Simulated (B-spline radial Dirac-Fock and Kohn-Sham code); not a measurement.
## How the binding energies of Rf⁹⁷⁺ add up

System: the Rf⁹⁷⁺ ion in the configuration [He] 2s2 2p3 (predicted ground configuration); nuclear rms radius 5.9532 fm (A = 267).

Level of theory: Dirac-Fock energy differences between relaxed states, corrected for Breit and QED terms; a radial B-spline solver. The model has no electron correlation. Energies are counted from the vacuum level.

All terms are in eV, carry their sign (relaxation lowers the binding energy) and add up to the binding energy; ⟨r⟩ is the mean radius of the orbital in the initial state.

```
subshell  −ε (Koopmans)  relaxation    Gaunt  retardation  self-energy  vacuum polarisation  binding energy  ⟨r⟩ (bohr)
      1s       171268.1      -20.86  -671.85        37.27      -581.29               176.88        170208.2       0.011
      2s        42901.0       -2.16   -86.71         6.68      -110.20                33.02         42741.6       0.045
      2p        37265.4       -2.26   -97.55        20.93       -15.30                 2.00         37173.3       0.047
```

For the deepest level, K (1s), the Breit terms make up -0.373 % of the binding energy, QED -0.238 % and orbital relaxation -0.012 %.

Going to the tabulated ground configuration of the next ion removes an electron from L2,3 (2p), computed at 37173.3 eV. NIST lists 34600 ± 400 eV as the ionisation energy of this species (theoretical), -2573.27 eV from the computed value. Where a p, d or f shell is open in either ion the computed value averages over both j values and all terms, while the table refers to the lowest levels; that difference holds spin-orbit splitting (largest in heavy or highly charged ions), term energies where several electrons share open shells, and correlation, and it can reach 10 % or more.
